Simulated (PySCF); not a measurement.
CH8GaP, neutral, multiplicity 1.

```xyz
11

Ga    -0.4789    -0.6326     0.0000
H     -1.2921    -0.5672     1.3494
H     -1.2921    -0.5672    -1.3494
C      1.3090    -1.4928     0.0000
H      1.1737    -2.5879     0.0000
H      1.8995    -1.2396    -0.8950
H      1.8995    -1.2396     0.8950
P      0.2237     1.8192     0.0000
H      1.0104     2.3252     1.0691
H      1.0104     2.3252    -1.0691
H     -0.7735     2.8298     0.0000
```
Charge 0, spin multiplicity 1.

Coordinates come from a r2SCAN-D4/def2-SVP optimisation. The structure was generated by enumeration; whether it is a known compound was not checked.

Method: PBE/pcSseg-1 in PySCF. Non-relativistic, no solvent.

Computed absolute GIAO shielding of each atom: isotropic value and principal components (ppm):
```tsv
atom	σ(iso)	σ11	σ22	σ33	span
Ga1	1434.1	1351.2	1391.7	1559.5	208.3
H2	26.8	20.6	22.8	37.1	16.6
H3	26.8	20.6	22.8	37.1	16.6
C4	189.7	187.4	188.3	193.5	6.1
H5	31.3	26.6	27.9	39.6	13.0
H6	31.4	26.6	28.9	38.6	12.0
H7	31.4	26.6	28.9	38.6	12.0
P8	511.7	508.9	510.2	515.9	7.1
H9	28.0	24.1	24.6	35.3	11.2
H10	28.0	24.1	24.6	35.3	11.2
H11	27.9	23.9	24.1	35.6	11.8
```
